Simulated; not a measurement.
`[CH3][SbH][CH2]S`. Charge 0, multiplicity 1. Sb: def2 effective core potential. Geometry: relaxed with PBE0-D4/def2-TZVP. It is one conformer, not always the lowest.

```xyz
11

C    -0.756   -0.814   -1.380
Sb   -0.234    1.198   -0.827
C     1.195    0.644    0.723
S     0.715   -0.645    1.884
H    -0.752   -1.448   -0.493
H    -0.029   -1.183   -2.104
H    -1.745   -0.814   -1.838
H    -1.510    1.348    0.310
H     1.488    1.553    1.250
H     2.083    0.265    0.212
H    -0.456   -0.106    2.263
```

Q: What is the dipole moment at PBE/def2-TZVPP? (Best estimate.)

A: Computed: 0.86 D, with components (-0.04, 0.47, -0.72) D in this frame, pointing from negative to positive charge.

Q: And with r2SCAN, B3LYP, ωB97M-V? (Best estimate.)

A: The calculation gave: r2SCAN 0.90 D, B3LYP 0.97 D, ωB97M-V 0.98 D.

Q: Give the Mulliken charges with PBE, ωB97M-V, B3LYP in def2-TZVPP. (An estimate is asked.)

A: Computed: 
```
atom    PBE  ωB97M-V  B3LYP
  C1  -0.52    -0.58  -0.55
 Sb2   0.44     0.41   0.51
  C3  -0.38    -0.47  -0.40
  S4  -0.18    -0.15  -0.17
  H5   0.12     0.14   0.13
  H6   0.12     0.14   0.12
  H7   0.13     0.14   0.12
  H8  -0.12    -0.10  -0.14
  H9   0.15     0.17   0.14
 H10   0.14     0.17   0.13
 H11   0.11     0.11   0.10
```

B3LYP here is the variant with VWN-RPA as its local correlation; programs differ in this.

Wall-clock times of runs on this molecule (11 atoms): PBE0-D4/def2-TZVPP single point, 3.1 s; wB97M-V/def2-TZVPP single point, 12 s; PBE0-D4/def2-TZVP relaxation, 36 s. They ran on 4 threads of Arm Neoverse V2. The hosts were shared, and the program was a development build.
